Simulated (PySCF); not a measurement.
**Polarisability and C₆ of Fm⁶³⁺ (fermium, charge +63)**

[Kr] 4d1, 2D determinant. Computed with PySCF 2.14 in an even-tempered Gaussian basis (17 s from 10 bohr⁻², ratio 2.5; 11 p from 13 bohr⁻², ratio 2.5; 8 d from 13 bohr⁻², ratio 2.5; 4 f from 53 bohr⁻², ratio 2.7; 3 g from 80 bohr⁻², ratio 2.7), with the non-relativistic Hamiltonian (point nucleus). Coupled (time-dependent) response in atomic units; α is the mean over directions.

| method | mean α (bohr³) | α xx, yy, zz | C₆ (like pair) | S(−4) |
| --- | --- | --- | --- | --- |
| UHF | 0.01614 | 0.01562, 0.01562, 0.01718 | 0.002485 | 0.0001379 |

S(−4) is the Cauchy moment in α(ω) = α(0) + S(−4) ω² + …

Spin-orbit coupling is absent.

α(iu) at UHF:

| u (hartree) | α(iu) (bohr³) |
| --- | --- |
| 0 | 0.01614 |
| 1.00 | 0.01601 |
| 2.00 | 0.01561 |
| 4.00 | 0.01423 |
| 6.00 | 0.01244 |
| 8.00 | 0.01065 |
| 10.0 | 0.009068 |
| 15.0 | 0.006227 |
| 20.0 | 0.004582 |
| 30.0 | 0.002974 |
| 50.0 | 0.001826 |

For an ion, C₆ is the dispersion term alone; charge-induced terms of lower order in 1/R come first.

The components differ because the open shell of this determinant is not spherical; for a pure term their mean is the scalar polarisability.

A non-relativistic calculation at this Z misses sizeable relativistic shifts. Spin-orbit coupling, absent here, splits the open shell strongly.
